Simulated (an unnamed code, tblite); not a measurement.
Cost and result up the ladder for InH2(iPr) (C₃H₉In) (13 atoms). Charge 0, multiplicity 1. Geometry: PBE0-D4/def2-SVP.

```
atom   x (Å)   y (Å)   z (Å)
 In1  -0.802  -0.787   1.680
  H2  -2.351  -1.457   2.109
  H3   0.427  -0.641   2.909
  C4  -0.316  -0.090  -0.346
  C5   0.948  -0.768  -0.862
  C6  -0.185   1.430  -0.359
  H7  -1.165  -0.379  -0.986
  H8   0.848  -1.863  -0.927
  H9   1.821  -0.556  -0.221
 H10   1.206  -0.409  -1.877
 H11   0.066   1.797  -1.373
 H12  -1.115   1.940  -0.058
 H13   0.618   1.783   0.310
```

The unnamed code on 4 threads of Arm Neoverse V2 on a shared host; xTB runs through tblite. Times are rough, summed over both states, and most runs start from the orbitals of an earlier one. PBE0-D4/def2-TZVP serves as the yardstick here, not as an exact answer. The other state is a triplet.

In the def2 sets In takes a core potential; there is no spin–orbit coupling. The xTB rows come from tblite.

xTB has no spin-polarisation term.

```json
{"level": "GFN2-xTB", "functions": "30", "wall time": "-", "vertical triplet (eV)": "4.06", "difference from PBE0-D4/def2-TZVP (eV)": "0.44"}
{"level": "GFN1-xTB", "functions": "39", "wall time": "-", "vertical triplet (eV)": "5.78", "difference from PBE0-D4/def2-TZVP (eV)": "2.16"}
{"level": "PBE-D4/def2-TZVP", "functions": "197", "wall time": "5.1 s", "vertical triplet (eV)": "3.47", "difference from PBE0-D4/def2-TZVP (eV)": "-0.15"}
{"level": "PBE0-D4/def2-TZVP (with forces)", "functions": "197", "wall time": "9.7 s", "vertical triplet (eV)": "3.62", "difference from PBE0-D4/def2-TZVP (eV)": "0.00"}
{"level": "r2SCAN-D4/def2-TZVP", "functions": "197", "wall time": "11 s", "vertical triplet (eV)": "3.39", "difference from PBE0-D4/def2-TZVP (eV)": "-0.22"}
```
